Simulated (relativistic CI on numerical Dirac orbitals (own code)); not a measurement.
# Sensitivity of the levels of Fr⁵⁺ to α and to the nuclear radius

These numbers are calculated, not measured: Dirac-Coulomb-Breit CI, KLI orbitals optimised for each configuration, valence Slater integrals scaled by 0.85, P86 correlation energy added to each configuration, derivatives by finite differences, QED left out (own radial code, finite nucleus).

Configuration list (outside the closed core [Xe] 4f14 5d10): 6s²6p², 6s6p³, 6s²6p6d, 6p⁴, 6s²5f², 6s²6d², 6s²6p5f, 6s²6p6f. Levels of other configurations are missing.

With x = (α/α₀)² − 1 an excitation energy changes as ω = ω₀ + qx; K = 2q/ω₀ is the relative enhancement. Terms are leading LS components, so labels can repeat. The field-shift factor is F = δν/δ⟨r²⟩ for the transition from the lowest level.

Lowest level 6s²6p² ³P0.

```tsv
Level	ω₀ (cm⁻¹)	q (cm⁻¹)	F (GHz/fm²)
6s²6p² ³P1	43956.1	68100	-23.3
6s²6p² ¹D2	49948.9	68560	-23.3
6s²6p² ³P2	98053.1	138300	-50.3
6s²6p² ¹S0	109936.4	139800	-54.9
6s6p³ ⁵S°2	153723.7	110600	-308
6s6p³ ³D°1	175799.8	105200	-270
6s6p³ ³D°2	192117.0	147300	-266
6s²6p6d ³F°2	199534.7	77680	-31.2
6s²6p5f ³G3	202844.6	88810	-21.1
6s6p³ ³D°3	203532.9	140000	-221
6s²6p5f ³D3	208096.4	90480	-20.3
6s²6p5f ³G4	209529.5	91510	-20.6
6s²6p5f ³F2	210967.1	92590	-22.3
6s6p³ ³P°0	219170.1	165500	-305
6s²6p6d ³D°1	220071.7	99150	-131
6s²6p6d ³F°3	221655.2	105800	-92.3
6s²6p6d ³P°2	221903.4	108600	-108
6s6p³ ³P°1	228803.3	142200	-214
6s6p³ ¹D°2	235726.6	140500	-210
6s6p³ ³S°1	242213.5	154500	-285
6s²6p5f ¹F3	252691.2	160800	-47.2
6s²6p6d ³P°2	253802.3	181700	-155
6s²6p5f ³F4	254783.2	161000	-46.6
```

At this charge configurations can still be misplaced by up to about 7 % of their energy. Levels and lines within the n = 5 or 6 shells can be off by up to 10 % or somewhat more, and those that change n by about 2 %, since core polarisation is missing. Levels that differ in their count of f electrons can be misplaced by several ten thousand cm⁻¹, since the correlation energy of f electrons is missing or only estimated; rates across such gaps can be off by orders of magnitude.

**Question.** Which transition from the lowest level has the largest |K|?

**Answer.** 6s²6p² ³P1 at 43956.1 cm⁻¹, K = 3.1.
